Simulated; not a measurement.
Problem. All-electron atom: Pu LXII in [Ar] 3d10 4s2 4p3 (the NIST ground configuration). Method: Dirac Kohn-Sham, relativistic LDA (MacDonald-Vosko exchange, VWN5 correlation), spin-unpolarised, spherical densities, finite nucleus; open shells fill j = l - 1/2 first; Fermi nuclear charge, rms radius 5.8948 fm; computed with a radial shooting solver on a logarithmic mesh with Libxc functionals.

Spin-orbit splittings of the eigenvalues, e(l+1/2) - e(l-1/2), with zeta = 2 splitting/(2l+1) and mean radii in bohr:

| shell | occ. | splitting (eV) | zeta (eV) | <r> j=l-1/2 | <r> j=l+1/2 |
|---|---|---|---|---|---|
| 2p | 6 | ? | ? | 0.04429 | 0.05467 |
| 3p | 6 | 1016 | 677.0 | 0.1318 | 0.1493 |
| 3d | 10 | 208.5 | 83.40 | 0.1281 | 0.1332 |
| 4p | 3 | 353.0 | 235.4 | 0.2736 | 0.2984 |

Estimate the 2p splitting.

Solution. 4206 eV (zeta = 2804 eV).

Timing: the run behind this took 0.1 s (wall time) on one thread (processor not recorded).
